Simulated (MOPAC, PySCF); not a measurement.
CH3B2N, SMILES `B(B)C#N`, neutral singlet in the gas phase. 

Cartesian coordinates (Å):
SMILES: BBC#N
```xyz
7

B     -1.1819    -0.2728     0.1639
B      0.2426     0.5424     0.2046
C      1.5659    -0.1501     0.5011
N      2.5531    -0.7028     0.7306
H     -1.6050    -0.7423    -0.8538
H     -1.8603    -0.3954     1.1435
H      0.2856     1.7211    -0.0014
```
Charge 0, multiplicity 1.

All levels are single points at this geometry (PBE0-D3(BJ)/def2-TZVP); Pople sets use spherical d functions. Orbital energies aren't observables, and empty levels follow the basis.

PBE-D3(BJ)/def2-TZVP in PySCF gives dipole (D) = 3.03.

### Question
Estimate the dipole (D) from each of these levels: PBE0-D3(BJ)/def2-TZVP in PySCF; B3LYP/6-31G* in PySCF; PBE/6-31G* in PySCF; SVWN5/6-31G* in PySCF; HF/6-31G* in PySCF; HF/STO-3G in PySCF; AM1 in MOPAC; PM7 in MOPAC.

### Answer

```csv
level,dipole (D)
PBE0-D3(BJ)/def2-TZVP in PySCF,3.13
B3LYP/6-31G* in PySCF,2.92
PBE/6-31G* in PySCF,2.83
SVWN5/6-31G* in PySCF,2.94
HF/6-31G* in PySCF,3.21
HF/STO-3G in PySCF,2.52
AM1 in MOPAC,2.60
PM7 in MOPAC,3.51
```
